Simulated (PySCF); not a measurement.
C₄H₅NSi, SMILES N#CC1=CC[SiH2]1. Atoms are numbered in the order given.

```xyz
11

N     -0.1512    -3.0188     0.0000
C     -0.0020    -1.8655     0.0000
C      0.1238    -0.4532     0.0000
C      1.2536     0.3035     0.0000
C      0.8441     1.7660     0.0000
Si    -0.9538     1.0975     0.0000
H      2.2870    -0.0693     0.0000
H      1.1787     2.3226    -0.8915
H      1.1787     2.3226     0.8915
H     -1.7754     1.3432    -1.2175
H     -1.7754     1.3432     1.2175
```

Geometry: B3LYP-D3(BJ)/def2-SVP. This is a generated structure with no PubChem entry under its InChIKey; it may be hypothetical.

Two levels are set side by side: PBE/pcSseg-1 (PySCF) and PBE0/pcSseg-1 (PySCF). GIAO shifts against NH3 (¹⁵N), TMS (²⁹Si), TMS (¹H), TMS (¹³C) at the same level; non-relativistic, no solvent, atoms listed together averaged. Differences are taken from unrounded values.

```json
[
 {"quantity": "δ(¹⁵N) of N1 (ppm)", "PBE0": "329.7", "PBE": "328.7", "PBE minus PBE0": "-1.0"},
 {"quantity": "δ(¹³C) of C2 (ppm)", "PBE0": "121.9", "PBE": "120.6", "PBE minus PBE0": "-1.2"},
 {"quantity": "δ(¹³C) of C3 (ppm)", "PBE0": "128.7", "PBE": "126.1", "PBE minus PBE0": "-2.6"},
 {"quantity": "δ(¹³C) of C4 (ppm)", "PBE0": "180.8", "PBE": "177.8", "PBE minus PBE0": "-3.0"},
 {"quantity": "δ(¹³C) of C5 (ppm)", "PBE0": "19.7", "PBE": "21.0", "PBE minus PBE0": "1.3"},
 {"quantity": "δ(²⁹Si) of Si6 (ppm)", "PBE0": "-20.6", "PBE": "-21.9", "PBE minus PBE0": "-1.4"},
 {"quantity": "δ(¹H) of H7 (ppm)", "PBE0": "7.84", "PBE": "7.81", "PBE minus PBE0": "-0.04"},
 {"quantity": "δ(¹H) of H8, H9 (ppm)", "PBE0": "2.25", "PBE": "2.31", "PBE minus PBE0": "0.06"},
 {"quantity": "δ(¹H) of H10, H11 (ppm)", "PBE0": "5.52", "PBE": "5.66", "PBE minus PBE0": "0.14"}
]
```

Rough cost on one machine, each run with all the roots and properties that it gave: PBE0 against PBE within a factor of 2.
